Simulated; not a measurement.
Ideal-gas functions of C₂H₅NSi, SMILES `CC1=N[SiH2]1` at 298.15 K and 1 bar, from a frequency run at PBE0-D4/def2-TZVP.

Molar mass 71.15 g/mol, point group Cs (symmetry number 1), electronic degeneracy 1, moments of inertia 27.76, 122.287, 140.739 u Å². Harmonic wavenumbers (cm⁻¹, unscaled): 140, 307, 314, 571, 573, 656, 659, 739, 960, 989, 1016, 1209, 1383, 1457, 1458, 1682, 2257, 2273, 3049, 3128, 3139.

Use S(trans) = R[1.5 ln M + 2.5 ln T − 1.1517]; rotational temperatures θ = 24.2544 K / I; S(rot) = R[ln(√π/σ · √(T³/θAθBθC)) + 1.5]; for each mode x = 1.438777 ν̃/T, S = R[x/(eˣ − 1) − ln(1 − e⁻ˣ)] and H = RT x/(eˣ − 1); 1 cm⁻¹ = 0.0119627 kJ/mol; R = 8.31446 J/(mol·K).

Task: By hand: the entropy, in J/(mol·K).

Result: Translation 162.0. Rotation: θ = 0.8737, 0.1983, 0.1723 K, giving 102.9. Vibration, mode by mode: 11.73, 5.77, 5.61, 2.10, 2.09, 1.52, 1.50, 1.10, 0.46, 0.41, 0.37, 0.17, 0.08, 0.06, 0.06, 0.02, 0.00, 0.00, 0.00, 0.00, 0.00, in all 33.0. Electronic 0.0. Sum 297.9 J/(mol·K).

Task: By hand: H − E and G − E in kJ/mol, counted from the electronic energy.

Result: Zero-point energy ½ × 27959 × 0.0119627 = 167.2; thermal vibration 6.1; translation, rotation and pV give 4 RT = 9.9. H − E = 183.2 kJ/mol, and G − E = 183.2 − 298.15 × 297.9/1000 = 94.4 kJ/mol.

Vibration gives 11 % of the entropy, 11.7 J/(mol·K) of it from the mode under 150 cm⁻¹: soft modes count most, and the harmonic formula is weakest for them.

Wall-clock times of runs on this molecule (9 atoms): PBE0-D4/def2-TZVP relaxation, 30 s; PBE0-D4/def2-TZVP vibrational analysis, 2.1 min. They ran on 2 threads of Arm Neoverse V1. The hosts were shared with other jobs. The program was a development build.
